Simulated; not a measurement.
The cluster Ta₂C₂⁻. Charge -1, multiplicity 2. Geometry PBE-D4/def2-TZVP, that of the neutral singlet; atoms count from 1.

```tsv
atom	x (Å)	y (Å)	z (Å)
Ta1	0.158	-1.242	-0.311
Ta2	0.266	1.261	0.055
C3	-0.919	0.190	-1.025
C4	0.496	-0.209	1.281
```

In the def2 sets Ta takes a core potential; there is no spin–orbit coupling. The structure comes from a short search, and lower isomers may exist.

**Question.** Estimate the Mulliken populations from the PBE0/def2-TZVPD orbitals of the program.

**Answer.** 
```
atom  charge (e)  spin (α − β)  d electrons
 Ta1       -0.21          0.51         3.33
 Ta2       -0.21          0.51         3.33
  C3       -0.29         -0.01            –
  C4       -0.29         -0.01            –
```
Mulliken values depend strongly on the basis. With diffuse functions, as here, like atoms can get unlike values, and bond orders can come out too low or too high.

**Question.** Where does the spin sit?

**Answer.** Summed by element: Ta 1.02, C -0.02, of 1 unpaired in all. Largest on single atoms: Ta1 0.51, Ta2 0.51, C3 -0.01.

**Question.** And the Mayer bond orders between heavy atoms (over 0.3)?

**Answer.** Ta1–Ta2 3.01 (2.53 Å); Ta1–C3 1.37 (1.93 Å); Ta1–C4 1.37 (1.93 Å); Ta2–C3 1.37 (1.93 Å); Ta2–C4 1.37 (1.93 Å).
